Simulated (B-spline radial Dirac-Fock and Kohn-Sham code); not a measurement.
## Conversion-electron coefficients: Og, 318 keV

Z = 118 (oganesson), transition energy 318 keV. These are calculated numbers from an atomic code on a B-spline grid; the model is a Dirac-Hartree-Slater potential of the neutral atom with a Latter tail (no hole, which puts coefficients of high multipoles low close above an edge), finite nucleus with surface currents. Subshells that would emit electrons below 1 keV are left out.

Input file task.json (cfg lists n, l and occupation; rrms is the nuclear radius in fm):

```json
{"items": [{
  "Z": 118,
  "q": 0,
  "cfg": [[1, 0, 2], [2, 0, 2], [2, 1, 6], [3, 0, 2], [3, 1, 6], [3, 2, 10], [4, 0, 2], [4, 1, 6], [4, 2, 10], [4, 3, 14], [5, 0, 2], [5, 1, 6], [5, 2, 10], [5, 3, 14], [6, 0, 2], [6, 1, 6], [6, 2, 10], [7, 0, 2], [7, 1, 6]],
  "A": 295,
  "rrms": 6.1352,
  "do": "conversion",
  "gamma": [318.0],
  "edges": {"K": 222322.12, "L1": 46563.01, "L2": 45741.55, "L3": 30838.72, "M1": 12688.18, "M2": 12210.45, "M3": 8565.15, "M4": 7737.11, "M5": 7159.64, "N1": 3755.03, "N2": 3503.39, "N3": 2441.66, "N4": 2031.89, "N5": 1870.97, "N6": 1334.62, "N7": 1286.13, "O1": 1046.95, "O2": 927.81, "O3": 609.98, "O4": 431.21, "O5": 387.91, "O6": 172.09, "O7": 161.85, "P1": 229.42, "P2": 181.86, "P3": 104.31}
}]}
```

Launch: `python xray2_run.py task.json out`

| subshell | electron energy (keV) | E2 | E4 | M1 | M3 | M5 |
| --- | --- | --- | --- | --- | --- | --- |
| K | 95.68 | 0.116 | 0.191 | 7.41 | 9.72 | 7.47 |
| L1 | 271.44 | 0.133 | 3.38 | 1.74 | 14.3 | 122 |
| L2 | 272.26 | 0.567 | 23.4 | 0.468 | 3.93 | 46.1 |
| L3 | 287.16 | 0.0964 | 2.24 | 0.00206 | 6.52 | 276 |
| M1 | 305.31 | 0.0410 | 1.36 | 0.434 | 4.63 | 52.9 |
| M2 | 305.79 | 0.167 | 8.32 | 0.132 | 1.35 | 19.5 |
| M3 | 309.43 | 0.0316 | 0.779 | 0.000629 | 2.34 | 118 |
| M4 | 310.26 | 0.000692 | 0.239 | 3.35e-05 | 0.0544 | 4.30 |
| M5 | 310.84 | 0.000138 | 0.112 | 1.54e-05 | 0.0138 | 7.78 |
| N1 | 314.24 | 0.0129 | 0.457 | 0.129 | 1.47 | 18.0 |
| N2 | 314.50 | 0.0506 | 2.66 | 0.0395 | 0.429 | 6.52 |
| N3 | 315.56 | 0.00993 | 0.249 | 0.000194 | 0.753 | 39.9 |
| N4 | 315.97 | 0.000257 | 0.0912 | 1.22e-05 | 0.0208 | 1.70 |
| N5 | 316.13 | 4.99e-05 | 0.0432 | 5.59e-06 | 0.00528 | 3.09 |
| N6 | 316.67 | 4.67e-07 | 6.66e-05 | 5.34e-08 | 2.69e-05 | 0.0167 |
| N7 | 316.71 | 4.63e-07 | 9.71e-05 | 5.39e-08 | 1.10e-06 | 0.00958 |
| total |  | 1.25 | 44.9 | 10.4 | 46.7 | 751 |

Task: For a pure M1 transition, what fraction of decays emits a photon?

Result: 1/(1 + α) = 0.0876 with the total α = 10.4; the total includes the outer subshells that are not listed.
